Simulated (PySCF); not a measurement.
Several molecules and their computed UV-vis stick spectra, shuffled. Method used: PySCF 2.14.0, density-fitted response routines, TDDFT wB97X-D/def2-SVPD, vertical, gas phase, core orbitals frozen in the response. Geometries: GFN2-xTB; one conformer of each isolated species. Triplets are in the Tamm–Dancoff approximation. Ions are computed without counter-ions or solvent.

A. `CC[C@H](C)[PH2+]C`
B. `CCc1ccccc1`
C. `c1(cscc1)C#P`
D. `COC(=O)C1CC1`
E. `C=CC#CC=C(C)C`

Lowest singlet levels (six at most, fewer where fewer were computed) with oscillator strengths:

1. 4.67 eV (f 0.612); 4.94 eV (f 0.001); 5.80 eV (f 0.001); 6.27 eV (f 0.000); 6.71 eV (f 0.066); 7.05 eV (f 0.229); T1 2.87 eV
2. 8.88 eV (f 0.006); 9.02 eV (f 0.003); 9.23 eV (f 0.050); 9.25 eV (f 0.006); 9.29 eV (f 0.000); 9.38 eV (f 0.031); T1 8.47 eV
3. 3.83 eV (f 0.000); 4.12 eV (f 0.145); 4.25 eV (f 0.000); 5.24 eV (f 0.029); 5.58 eV (f 0.151); 6.06 eV (f 0.000); T1 2.69 eV
4. 5.50 eV (f 0.002); 6.19 eV (f 0.023); 7.10 eV (f 0.483); 7.10 eV (f 0.787); 7.32 eV (f 0.016); 7.53 eV (f 0.001); T1 4.27 eV
5. 6.08 eV (f 0.000); 8.02 eV (f 0.315); 8.16 eV (f 0.031); 8.26 eV (f 0.008); 8.37 eV (f 0.146); 8.77 eV (f 0.018); T1 5.64 eV

Problem. Which spectrum belongs to which structure?

Solution. 1 = E, 2 = A, 3 = C, 4 = B, 5 = D.
- A: S1 at 8.88 eV, HOMO→LUMO (74%); Löwdin shares by element: HOMO carbon 49% or more, hydrogen 11% or more (atoms not listed hold the other 39%); LUMO phosphorus 29%, hydrogen 20% or more, carbon 16% or more (atoms not listed hold the other 36%); HOMO -15.67 and LUMO -2.47 eV.
- B: S1 at 5.50 eV, HOMO→LUMO (59%), HOMO-1→LUMO+1 (39%); Löwdin shares by element: HOMO carbon 66% or more (atoms not listed hold the other 34%); LUMO carbon 72% or more (atoms not listed hold the other 28%); HOMO -8.74 and LUMO 1.60 eV; point group Cs.
- C: S1 at 3.83 eV, HOMO→LUMO+1 (77%), HOMO-2→LUMO (14%); Löwdin shares by element: HOMO carbon 48% or more, phosphorus 28% (atoms not listed hold the other 24%); LUMO carbon 40% or more, phosphorus 33%, sulfur 12%; HOMO -8.32 and LUMO -0.21 eV; point group Cs, 3 of its 6 listed states under f = 0.0005.
- D: S1 at 6.08 eV, HOMO→LUMO (95%); Löwdin shares by element: HOMO oxygen 76%, carbon 18% or more; LUMO carbon 41% or more, oxygen 39% (atoms not listed hold the other 20%); HOMO -10.03 and LUMO 2.06 eV; point group Cs, 1 of its 6 listed states under f = 0.0005.
- E: S1 at 4.67 eV, HOMO→LUMO (92%); Löwdin shares by element: HOMO carbon 66% or more (atoms not listed hold the other 34%); LUMO carbon 62% or more (atoms not listed hold the other 38%); HOMO -7.79 and LUMO 0.48 eV.

Cost: 5 timed runs behind this (TDDFT wB97X-D/def2-SVPD; inputs of 10 to 20 atoms) took 38 to 84 s of wall time each (median 52 s), on one thread of Arm Neoverse V1 or Arm Neoverse V2 (where recorded). Some hosts were shared, so the times are rough.
